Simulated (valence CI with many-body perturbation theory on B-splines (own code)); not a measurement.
Ra⁷²⁺: electric-dipole lines

Method: configuration interaction combined with many-body perturbation theory (CI+MBPT): six valence electrons over a frozen Dirac-Fock core [Ne], radial functions for each j: 9 s, 9 p, 8 d, 6 f, 3 g, 1 h, with the one-electron correlation potential Σ1 (screened to all orders), the two-electron term Σ2, the three-electron term Σ3, Breit, model QED; selected single and double excitations, second order for the rest, scaled by the run's own slope (own B-spline code, finite nucleus).

The last digits are not significant, and no measured levels were compared; by estimate large intervals hold to a few tenths of a per cent, small ones and those within an open d or f shell to about a per cent. Among the levels kept, up to 1200 cm⁻¹ of a level comes from second order outside the variational space, and about a tenth of that is noise between levels of different J, which matters for small intervals.

Lines 51 to 100 of 148 in falling wavelength, among levels below 1342.9 eV, chosen from the strongest by gf and those to the six lowest levels. Wavelengths and rates use the calculated energies. Electric multipoles are in the length gauge with retardation, E1 and E2 with the static RPA response of the core. Weak lines are less certain than strong ones. Lines between different terms over intervals too small for the method are left out, as are lines whose strength nearly cancels. The highest levels of a list are the least certain.

Levels are named by their leading jj configuration (3d3/2^4 stands for four electrons in 3d with j = 3/2), which in mixed levels can hold well under half, so a name can repeat and another be missing. Letters in brackets count levels of one name in rising energy.

```csv
λ vac (nm),Upper,Lower,A (s⁻¹),S (a.u.) with core polarisation,S without
3.826,(3s^2 3p1/2^2 3d3/2 3d5/2) J=1,(3s^2 3p1/2^2 3p3/2 3d5/2) J=2,1.98e+10,1.65e-03,1.66e-03
3.785,(3s^2 3p1/2^2 3d3/2^2) J=0,(3s^2 3p1/2^2 3p3/2 3d3/2) J=1,6.45e+10,1.73e-03,1.74e-03
3.725,(3s^2 3p1/2^2 3d3/2 3d5/2) J=4,(3s^2 3p1/2^2 3p3/2 3d5/2) J=4,2.92e+10,6.70e-03,6.77e-03
3.700,(3s^2 3p1/2 3p3/2^2 3d3/2) J=2 [c],(3s^2 3p1/2 3p3/2^3) J=2,3.17e+09,3.96e-04,4.02e-04
3.665,(3s^2 3p1/2 3p3/2^3) J=2,(3s^2 3p1/2^2 3p3/2 3d5/2) J=2,1.42e+08,1.72e-05,1.75e-05
3.492,(3s^2 3p1/2 3p3/2^2 3d3/2) J=1 [c],(3s^2 3p1/2 3p3/2^3) J=1,1.07e+10,6.74e-04,6.83e-04
3.449,(3s^2 3p1/2 3p3/2^2 3d3/2) J=1 [d],(3s^2 3p1/2 3p3/2^3) J=2,3.96e+09,2.40e-04,2.45e-04
2.760,(3s^2 3p1/2 3p3/2^2 3d5/2) J=3 [a],(3s^2 3p1/2 3p3/2^3) J=2,2.17e+09,1.58e-04,1.59e-04
2.639,(3s^2 3p1/2 3p3/2^2 3d3/2) J=1 [b],(3s^2 3p1/2^2 3d3/2^2) J=0,2.62e+08,7.14e-06,7.23e-06
2.636,(3s^2 3p1/2 3p3/2^2 3d5/2) J=1 [a],(3s^2 3p1/2 3p3/2^3) J=2,1.72e+11,4.67e-03,4.72e-03
2.635,(3s^2 3p1/2 3p3/2^2 3d5/2) J=3 [a],(3s^2 3p1/2^2 3d3/2 3d5/2) J=2,1.07e+08,6.75e-06,6.82e-06
2.583,(3s^2 3p1/2^2 3d5/2^2) J=2,(3s^2 3p1/2^2 3p3/2 3d5/2) J=1,3.55e+11,1.51e-02,1.52e-02
2.581,(3s^2 3p1/2 3p3/2^2 3d5/2) J=4 [b],(3s^2 3p1/2^2 3d3/2 3d5/2) J=4,3.48e+08,2.66e-05,2.69e-05
2.574,(3s^2 3p1/2 3p3/2^2 3d5/2) J=1 [a],(3s^2 3p1/2 3p3/2^3) J=1,1.11e+11,2.79e-03,2.82e-03
2.569,(3s^2 3p1/2^2 3d5/2^2) J=4,(3s^2 3p1/2^2 3p3/2 3d5/2) J=3,9.57e+11,7.21e-02,7.28e-02
2.563,(3s^2 3p1/2 3p3/2^2 3d5/2) J=5,(3s^2 3p1/2^2 3d3/2 3d5/2) J=4,1.30e+09,1.19e-04,1.20e-04
2.561,(3s^2 3p1/2 3p3/2^2 3d5/2) J=3 [a],(3s^2 3p1/2^2 3d3/2 3d5/2) J=3,1.28e+08,7.44e-06,7.54e-06
2.560,(3s^2 3p1/2 3p3/2^2 3d5/2) J=0,(3s^2 3p1/2 3p3/2^3) J=1,2.75e+11,2.28e-03,2.30e-03
2.558,(3s^2 3p1/2 3p3/2^2 3d5/2) J=1 [a],(3s^2 3p1/2^2 3d3/2 3d5/2) J=1,3.05e+08,7.57e-06,7.67e-06
2.549,(3s^2 3p1/2^2 3d3/2 3d5/2) J=3,(3s^2 3p1/2^2 3p3/2 3d3/2) J=3,1.07e+11,6.15e-03,6.21e-03
2.544,(3s^2 3p1/2 3p3/2^2 3d5/2) J=0,(3s^2 3p1/2^2 3d3/2 3d5/2) J=1,1.50e+09,1.22e-05,1.23e-05
2.538,(3s^2 3p1/2^2 3p3/2 3d5/2) J=2,(3s^2 3p1/2^2 3p3/2^2) J=2,4.24e+11,1.71e-02,1.73e-02
2.521,(3s^2 3p1/2 3p3/2^2 3d5/2) J=2 [a],(3s^2 3p1/2 3p3/2^3) J=2,1.16e+10,4.59e-04,4.63e-04
2.506,(3s^2 3p1/2^2 3d5/2^2) J=2,(3s^2 3p1/2^2 3p3/2 3d5/2) J=3,1.90e+11,7.37e-03,7.44e-03
2.501,(3s^2 3p1/2 3p3/2^2 3d3/2) J=2 [a],(3s^2 3p1/2^2 3d3/2^2) J=2,2.04e+08,7.89e-06,7.98e-06
2.491,(3s^2 3p1/2^2 3d3/2 3d5/2) J=3,(3s^2 3p1/2^2 3p3/2 3d3/2) J=2,5.45e+11,2.91e-02,2.94e-02
2.483,(3s^2 3p1/2 3p3/2^2 3d5/2) J=4 [b],(3s^2 3p1/2^2 3d3/2 3d5/2) J=3,1.11e+09,7.55e-05,7.65e-05
2.480,(3s^2 3p1/2 3p3/2^2 3d5/2) J=3 [b],(3s^2 3p1/2 3p3/2^3) J=2,2.21e+09,1.16e-04,1.18e-04
2.480,(3s^2 3p1/2^2 3d3/2 3d5/2) J=2,(3s^2 3p1/2^2 3p3/2 3d3/2) J=3,2.97e+10,1.12e-03,1.13e-03
2.480,(3s^2 3p1/2^2 3d3/2 3d5/2) J=2,(3s^2 3p1/2^2 3p3/2 3d3/2) J=1,4.28e+11,1.61e-02,1.62e-02
2.477,(3s^2 3p1/2^2 3p3/2 3d5/2) J=1,(3s^2 3p1/2^2 3p3/2^2) J=0,7.03e+11,1.58e-02,1.60e-02
2.465,(3s^2 3p1/2 3p3/2^2 3d5/2) J=2 [a],(3s^2 3p1/2 3p3/2^3) J=1,3.93e+10,1.45e-03,1.47e-03
2.460,(3s^2 3p1/2 3p3/2^2 3d5/2) J=2 [b],(3s^2 3p1/2 3p3/2^3) J=2,2.56e+11,9.41e-03,9.51e-03
2.453,(3s^2 3p1/2^2 3d3/2 3d5/2) J=4,(3s^2 3p1/2^2 3p3/2 3d3/2) J=3,7.55e+11,4.95e-02,5.00e-02
2.453,(3s^2 3p1/2 3p3/2^2 3d3/2) J=3 [a],(3s^2 3p1/2^2 3d3/2^2) J=2,1.11e+09,5.67e-05,5.74e-05
2.446,(3s^2 3p1/2^2 3d3/2 3d5/2) J=1,(3s^2 3p1/2^2 3p3/2 3d3/2) J=0,3.73e+11,8.09e-03,8.17e-03
2.446,(3s^2 3p1/2 3p3/2^2 3d5/2) J=1 [b],(3s^2 3p1/2 3p3/2^3) J=2,3.81e+11,8.25e-03,8.34e-03
2.445,(3s^2 3p1/2^2 3d3/2 3d5/2) J=1,(3s^2 3p1/2^2 3p3/2 3d3/2) J=1,3.47e+11,7.52e-03,7.59e-03
2.432,(3s^2 3p1/2 3p3/2^3) J=1,(3s^2 3p1/2^2 3p3/2 3d3/2) J=0,2.47e+08,5.27e-06,5.33e-06
2.431,(3s^2 3p1/2 3p3/2^3) J=1,(3s^2 3p1/2^2 3p3/2 3d3/2) J=1,5.05e+08,1.07e-05,1.09e-05
2.429,(3s^2 3p1/2^2 3p3/2 3d5/2) J=3,(3s^2 3p1/2^2 3p3/2^2) J=2,1.26e+12,6.23e-02,6.29e-02
2.425,(3s^2 3p1/2^2 3d3/2 3d5/2) J=2,(3s^2 3p1/2^2 3p3/2 3d3/2) J=2,2.72e+11,9.55e-03,9.65e-03
2.419,(3s^2 3p1/2^2 3d5/2^2) J=0,(3s^2 3p1/2^2 3p3/2 3d5/2) J=1,1.67e+12,1.16e-02,1.18e-02
2.411,(3s^2 3p1/2 3p3/2^2 3d5/2) J=3 [c],(3s^2 3p1/2 3p3/2^3) J=2,1.54e+12,7.44e-02,7.52e-02
2.407,(3s^2 3p1/2^2 3d5/2^2) J=4,(3s^2 3p1/2^2 3p3/2 3d5/2) J=4,3.62e+11,2.25e-02,2.27e-02
2.406,(3s^2 3p1/2 3p3/2^2 3d5/2) J=2 [b],(3s^2 3p1/2 3p3/2^3) J=1,9.95e+11,3.42e-02,3.46e-02
2.399,(3s^2 3p1/2^2 3d5/2^2) J=2,(3s^2 3p1/2^2 3p3/2 3d5/2) J=2,9.54e+11,3.25e-02,3.28e-02
2.393,(3s^2 3p1/2 3p3/2^2 3d5/2) J=1 [b],(3s^2 3p1/2 3p3/2^3) J=1,1.01e+12,2.04e-02,2.06e-02
2.392,(3s^2 3p1/2^2 3d3/2 3d5/2) J=1,(3s^2 3p1/2^2 3p3/2 3d3/2) J=2,4.98e+10,1.01e-03,1.02e-03
2.379,(3s^2 3p1/2 3p3/2^2 3d5/2) J=1 [b],(3s^2 3p1/2^2 3d3/2 3d5/2) J=1,6.55e+08,1.31e-05,1.32e-05
```

Run time: the calculation behind this needed 7.6 min (wall time) on one thread of Intel Xeon at 2.3 GHz. The host was shared with other jobs, which can slow a run.
